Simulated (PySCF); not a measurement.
# Ionisation energy of Ac⁸⁰⁺ by level of theory

Ac⁸⁰⁺ [He] 2s2 2p5 [2p1/2^2 2p3/2^3, M_J = 3/2] → Ac⁸¹⁺ [He] 2s2 2p4 [2p1/2^2 2p3/2^2, M_J = 2], as a difference of total energies. All numbers are calculated (PySCF 2.14, the two-component X2C-1e Hamiltonian, in an uncontracted even-tempered set (16 s from 74 bohr⁻², ratio 2.4; 13 p from 97 bohr⁻², ratio 2.4; 5 d from 330 bohr⁻², ratio 2.6; 4 f from 490 bohr⁻², ratio 2.6)). Correlated levels: nothing frozen; the 20 highest virtual spinors dropped. "Screened" scales the spin-orbit matrix elements by Boettger's factors to mimic the two-electron term; Breit and QED terms are absent.

```tsv
method	ionisation energy (eV)
GHF (spin-free)	24810.5
GMP2 (spin-free)	24812.3
GHF (screened spin-orbit)	23918.5
GMP2 (screened spin-orbit)	23920.3
```

For this ion Breit and QED terms and the two-electron picture change, all absent here, outweigh the correlation shift from GHF to GMP2.

The spin-free rows relax to the high-spin LS determinant and lack the spin-orbit shift.

The labels give the starting determinants; with spin-orbit coupling the two ends relaxed to ⟨J²⟩ = 3.75, ⟨L²⟩ = 2.06, ⟨S²⟩ = 0.81 and ⟨J²⟩ = 6.00, ⟨L²⟩ = 3.35, ⟨S²⟩ = 1.39.

For comparison: 23890 ± 150 eV (theoretical estimate listed by NIST; NIST Atomic Spectra Database, ionization energies).
